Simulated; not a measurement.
Problem. Species: U26+. Configuration: [Kr] 4d10 4f14 5s2 5p4. Calculated with a radial shooting solver on a logarithmic mesh with Libxc functionals: non-relativistic Kohn-Sham, LB94 model potential, spin-polarised, spherical densities, point nucleus; open shells are filled with parallel spins first (spin-orbit coupling, left out, can overturn this in heavy ions); relativity is left out, which matters for an element this heavy. Some entries of the table are withheld. Estimate them.

orbital  occ.  eigenvalue (eV)  <r^2> (bohr^2)
1s up       1        -101372.4       0.0003603
1s down     1        -101372.3       0.0003603
2s up       1        -18156.81        0.005528
2s down     1        -18156.50        0.005528
2p up       3        -17598.39        0.004056
2p down     3        -17597.86        0.004056
3s up       1        -5075.504         0.03322
3s down     1        -5075.142         0.03322
3p up       3        -4800.356         0.03029
3p down     3        -4799.944         0.03029
3d up       5        -4285.420         0.02289
3d down     5        -4285.088         0.02289
4s up       1        -1758.894          0.1481
4s down     1        -1758.721          0.1483
4p up       3        -1631.214          0.1482
4p down     3        -1631.067          0.1484
4d up       5        -1393.224          0.1459
4d down     5        -1393.151          0.1461
4f up       7        -1064.213             (1)
4f down     7        -1064.139             (2)
5s up       1              (3)          0.5360
5s down     1              (4)          0.5331
5p up       3              (5)          0.5624
5p down     1              (6)          0.5592

Solution. 
(1) 4f up <r^2> (bohr^2): 0.1340
(2) 4f down <r^2> (bohr^2): 0.1341
(3) 5s up eigenvalue (eV): -832.0094
(4) 5s down eigenvalue (eV): -831.1319
(5) 5p up eigenvalue (eV): -777.7791
(6) 5p down eigenvalue (eV): -776.7295

Time and hardware: the run behind this took 0.21 s (wall time) on one thread (processor not recorded).
